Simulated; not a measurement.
Consider the substitution at a C–Zn bond: `[F][Zn][CH2]S` + `[OH][AlH2]` → `[AlH2][O]CS` + `[F][ZnH]`.

Program: an electronic-structure code. Geometries: PBE0-D4/def2-TZVP. ΔE: electronic, gas phase. CBS: MP2 limit from def2 TZ/QZ plus the TZ coupled-cluster correction, frozen cores. This one scheme is used for every species. Functionals use def2-TZVPP. Scalar relativity is left out up to krypton. One conformer a species, not always the lowest. Close contacts that the SMILES don't draw, and that count in the energies: S···Al 2.54 Å in `[AlH2][O]CS`.

`[F][Zn][CH2]S`:

```xyz
7

F     0.150   -2.644   -1.633
Zn    0.190   -1.041   -0.927
C     0.212    0.689   -0.090
S    -0.062    0.577    1.702
H    -0.479    1.399   -0.545
H     1.217    1.106   -0.192
H    -1.228   -0.088    1.685
```

`[OH][AlH2]`:

```xyz
5

O     0.340    1.006    0.593
Al    0.016   -0.496   -0.123
H    -0.134    1.807    0.375
H    -1.128   -0.615   -1.213
H     0.906   -1.702    0.368
```

`[AlH2][O]CS`:

```xyz
9

Al    1.119   -0.518   -0.718
O    -0.250   -1.158    0.206
C    -0.805   -0.116    0.875
S    -0.188    1.494    0.108
H     2.513   -0.457    0.036
H     1.001   -0.592   -2.297
H    -1.898   -0.090    0.827
H    -0.485   -0.025    1.922
H    -1.005    1.461   -0.959
```

`[F][ZnH]`:

Cartesian coordinates in Å:
```
F 0.216 0.652 1.521
Zn -0.010 -0.032 -0.074
H -0.206 -0.620 -1.447
```

CCSD(T)/CBS gives +48.2 kJ/mol.

(1) Another level gave +45.7 kJ/mol. Which?
A. PBE0/def2-TZVPP
B. BLYP/def2-TZVPP
C. revPBE/def2-TZVPP
D. PBE-D4/def2-TZVPP

Largest T1 diagnostic among the species: 0.018.

Answers

(1) B. BLYP 45.7, revPBE 38.4, PBE0 34.2, PBE-D4 29.8 kJ/mol.

From BLYP to BHLYP (50 % exact exchange), in def2-TZVPP and without D4, ΔE moves by −3.7 kJ/mol. Leaving LDA and LC-ωPBE aside and taking each functional with its dispersion term where it has one, the values, not all of them listed here, spread over 19.5 kJ/mol, from revPBE-D4 to B2PLYP. LDA lies −12.9 kJ/mol from PBE without D4.

CCSD(T)/CBS has its own doubt, a few kJ/mol, so smaller differences from it don't rank the levels.

Wall-clock times of runs on species here (3 to 9 atoms): revPBE-D4/def2-TZVPP single point (4 runs), 0.5 to 3 s each on 2 to 4 threads; PBE-D4/def2-TZVPP single point (4 runs), 0.7 to 3.8 s each on 2 to 4 threads; LC-wPBE/def2-TZVPP single point (4 runs), 0.86 to 3.9 s each on 2 to 4 threads; PBE0-D4/def2-TZVP relaxation (4 runs), 2.9 to 38 s each on 2 to 4 threads; CCSD(T)/def2-TZVPP single point (2 runs), 2.9 to 91 s each on 2 threads; PBE0-D4/def2-TZVP vibrational analysis (4 runs), 9.5 s to 3.9 min each on 2 to 4 threads. They ran on AMD EPYC 7R13 or AMD EPYC 7R43 (where recorded). Some hosts were shared, so the times are rough. The program was a development build.
